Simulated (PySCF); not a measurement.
Isomers of C3H15N2PSi2, mass 166.051 u with the commonest isotopes. Level of theory: PBE0/pcSseg-1 in PySCF (dipole) on a GFN2-xTB geometry, gas phase. One conformer each, none proved a minimum here; rigid rotors.

Question: Order these by rotational constant C, smallest first.
A. `[CH3:1][N:2]([CH3:3])[C@@H:4]([SiH3:5])[Si@H:6]([NH2:7])[PH2:8]` with C1–N2–C4–Si5 158°, N2–C4–Si6–N7 -73°, C4–Si6–N7–H -164° and -29°, C4–Si6–P8–H -72° and -165°
B. `[CH3:1][CH:2]([CH3:3])[NH:4][SiH2:5][NH:6][SiH2:7][PH2:8]` with C1–C2–N4–Si5 148°, C2–N4–Si5–N6 -54°, N4–Si5–N6–Si7 158°, Si5–N6–Si7–P8 172°, N6–Si7–P8–H 83° and 176°
C. `[CH3:1][NH:2][Si@@:3]([NH2:4])([PH2:5])[CH2:6][CH2:7][SiH3:8]` with C1–N2–Si3–N4 64°, N2–Si3–N4–H 65° and -75°, N2–Si3–P5–H -150° and -57°, N2–Si3–C6–C7 -160°, Si3–C6–C7–Si8 178°
D. `[CH3:1][N:2]([CH3:3])[C@@H:4]([SiH3:5])[Si@@H:6]([NH2:7])[PH2:8]` with C1–N2–C4–Si5 73°, N2–C4–Si6–N7 28°, C4–Si6–N7–H 116° and -22°, C4–Si6–P8–H 75° and 167°

Answer: B (418.8 MHz), C (505.6 MHz), D (607.7 MHz), A (691.4 MHz).

Question: Order these by rotational constant B, smallest first.
A. `[CH3:1][NH:2][Si@@:3]([NH2:4])([PH2:5])[CH2:6][CH2:7][SiH3:8]` with C1–N2–Si3–N4 64°, N2–Si3–N4–H 65° and -75°, N2–Si3–P5–H -150° and -57°, N2–Si3–C6–C7 -160°, Si3–C6–C7–Si8 178°
B. `[CH3:1][CH:2]([CH3:3])[NH:4][SiH2:5][NH:6][SiH2:7][PH2:8]` with C1–C2–N4–Si5 148°, C2–N4–Si5–N6 -54°, N4–Si5–N6–Si7 158°, Si5–N6–Si7–P8 172°, N6–Si7–P8–H 83° and 176°
C. `[CH3:1][N:2]([CH3:3])[C@@H:4]([SiH3:5])[Si@H:6]([NH2:7])[PH2:8]` with C1–N2–C4–Si5 158°, N2–C4–Si6–N7 -73°, C4–Si6–N7–H -164° and -29°, C4–Si6–P8–H -72° and -165°

Answer: B (469.3 MHz), A (603.5 MHz), C (778.5 MHz).

Question: Order these by rotational constant A, smallest first.
A. `[CH3:1][NH:2][Si@@:3]([NH2:4])([PH2:5])[CH2:6][CH2:7][SiH3:8]` with C1–N2–Si3–N4 64°, N2–Si3–N4–H 65° and -75°, N2–Si3–P5–H -150° and -57°, N2–Si3–C6–C7 -160°, Si3–C6–C7–Si8 178°
B. `[CH3:1][N:2]([CH3:3])[C@@H:4]([SiH3:5])[Si@@H:6]([NH2:7])[PH2:8]` with C1–N2–C4–Si5 73°, N2–C4–Si6–N7 28°, C4–Si6–N7–H 116° and -22°, C4–Si6–P8–H 75° and 167°
C. `[CH3:1][CH:2]([CH3:3])[NH:4][SiH2:5][NH:6][SiH2:7][PH2:8]` with C1–C2–N4–Si5 148°, C2–N4–Si5–N6 -54°, N4–Si5–N6–Si7 158°, Si5–N6–Si7–P8 172°, N6–Si7–P8–H 83° and 176°

Answer: A (1430 MHz), B (1509 MHz), C (1916 MHz).

| SMILES | point group | Ia (u·Å²) | Ib (u·Å²) | Ic (u·Å²) | κ | μa (D) | μb (D) | μc (D) |
| --- | --- | --- | --- | --- | --- | --- | --- | --- |
| CC(C)N[SiH2]N[SiH2]P | C1 | 263.81 | 1076.98 | 1206.85 | -0.93 | 1.44 | 0.39 | 0.71 |
| CN[Si@@](N)(P)CC[SiH3] | C1 | 353.50 | 837.45 | 999.56 | -0.79 | 1.69 | 1.76 | 0.95 |
| CN(C)[C@@H]([SiH3])[Si@H](N)P | C1 | 353.30 | 649.18 | 730.96 | -0.76 | 0.35 | 1.02 | 0.40 |
| CN(C)[C@@H]([SiH3])[Si@@H](N)P | C1 | 335.02 | 652.97 | 831.60 | -0.63 | 1.38 | 0.73 | 0.44 |

Cost: 4 timed runs behind this (PBE0/pcSseg-1 NMR shielding; inputs of 23 atoms) needed 93 s to 3 min of wall time each, on one thread of Arm Neoverse N1 or Intel Xeon at 2.5 GHz. The hosts were shared with other jobs, which can slow a run.
